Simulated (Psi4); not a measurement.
vinyl fluoride (C2H3F), singlet, geometry from GFN2-xTB; MP2/STO-3G run with Psi4 1.11.

A correct input:

Here is a job for Psi4.
```
memory 2 GB

molecule mol {
0 1
  C    -0.000238    0.434500    0.000818
  C     1.180883   -0.142518   -0.007434
  F    -1.138499   -0.276021    0.006390
  H    -0.195829    1.497287    0.004003
  H     1.281838   -1.213290   -0.010060
  H     2.076615    0.448298   -0.011760
}

set basis sto-3g
set reference rhf

energy('mp2')
print_variables()
```

It converges to -174.66593 Eh.

Edit:
```diff
+units bohr
 }
```

Q: Predict the outcome of the edited job.

A: Units bohr was typed over coordinates in ångström. The run ends without an error, but with the wrong result: -167.92824 Eh against -174.66593 Eh for the correct input (6.74 Eh). Signs: nuclear repulsion 128.11 Eh in place of 67.79 Eh; MP2 correlation energy -0.0532 Eh in place of -0.1336 Eh.

Edit:
```diff
 set reference rhf
+set frozen_core df
```

Q: What does the program do after this edit?

A: An option was typed that Psi4 doesn't have. The program stops before any SCF cycle: `Fatal Error: FROZEN_CORE is not a valid option.`.

Edit:
```diff
-}
```

Q: Predict the outcome of the edited job.

A: The molecule block isn't closed. The program stops before any SCF cycle: `SyntaxError: '{' was never closed`.

Edit:
```diff
 molecule mol {
-0 1
+0 3
 set basis sto-3g
-set reference rhf
+set reference uhf
```

Q: What does the program do after this edit?

A: The multiplicity was typed as 3. The run ends without an error, but with the wrong result: -174.47850 Eh against -174.66593 Eh for the correct input (117.6 kcal/mol). Signs: MP2 correlation energy -0.0848 Eh in place of -0.1336 Eh.
